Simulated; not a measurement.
Values are calculated unless marked as measured or tabulated.
Kinetic energies: the exact non-interacting value of the Kohn-Sham orbitals and orbital-free approximations, as 100 (|E| - |E exact|)/|E exact|, negative where the magnitude is too small. Species: Pa81+ [Ne]; Mg10+ [He]; Bh [Rn] 5f14 6d5 7s2. Code: a radial shooting solver on a logarithmic mesh with Libxc functionals. Model: non-relativistic Kohn-Sham, exchange-only PBE, spin-polarised, spherical densities, point nucleus. Every spin shell is full or empty, so the densities are truly spherical. Functionals are evaluated on that one density, not self-consistently.

| functional | Pa81+ | Mg10+ | Bh |
|---|---|---|---|
| exact (hartree) | 15777.7 | 136.468 | 36732.4 |
| Thomas-Fermi | -5.81 | -8.57 | -4.19 |
| von Weizsacker | -45.29 | 0.00 | -67.91 |
| TF + vW | +48.90 | +91.43 | +27.90 |
| TF + vW/9 | +0.27 | +2.54 | -0.62 |
| LC94 | +0.90 | +2.05 | +0.04 |
| Perdew 92 | +0.28 | +2.56 | -0.62 |
| Thakkar | +0.51 | +2.26 | -0.85 |
| PG1 | +23.10 | +54.94 | +11.10 |
| DePristo-Kress | +0.93 | +2.68 | -0.19 |
| Ernzerhof | +1.07 | +6.40 | -0.44 |

Timing: 3 timed runs behind this took 0.06 to 0.39 s of wall time each, on one thread (processor not recorded).
